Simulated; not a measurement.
Isomers of C$_{2}$H$_{7}$ISi, relaxed with PBE0-D4/def2-TZVP; electronic energies, one conformer each and not always the lowest. Functionals use def2-TZVPP; CBS adds triple-zeta CCSD(T) − MP2 to the MP2 limit of def2-TZVPP and def2-QZVPP.

Elements past krypton have def2 core potentials. Outer-core shells of I are correlated without core-valence functions. Spin–orbit coupling is left out.

(1) Order them by energy at frozen-core CCSD(T)/CBS, lowest first. (Estimate.)
A. `CC[SiH2]I`
B. `C[SiH](C)I`
C. `CC([SiH3])I`

(2) How do PBE0-D4, HF/CBS(def2), ωB97M-V, MP2/CBS(def2) place them (kcal/mol, against `C[SiH](C)I`)? (An estimate is asked.)

## Answers

(1) B (0.0 kcal/mol), A (14.3 kcal/mol), C (44.3 kcal/mol).

(2) Computed: 
```json
{"isomer": "`CC[SiH2]I`", "PBE0-D4": "14.4", "HF/CBS(def2)": "12.9", "ωB97M-V": "14.8", "MP2/CBS(def2)": "15.2"}
{"isomer": "`CC([SiH3])I`", "PBE0-D4": "46.4", "HF/CBS(def2)": "46.9", "ωB97M-V": "46.2", "MP2/CBS(def2)": "45.8"}
```

Wall times of runs on species here (11 atoms): PBE0-D4/def2-TZVPP single point (3 runs), 3.5 to 4.8 s each; CCSD(T)/def2-TZVPP single point (3 runs), 3.8 to 4.4 min each. They ran on 4 threads of Arm Neoverse V1 or Arm Neoverse V2. The hosts were shared, and the program was a development build.
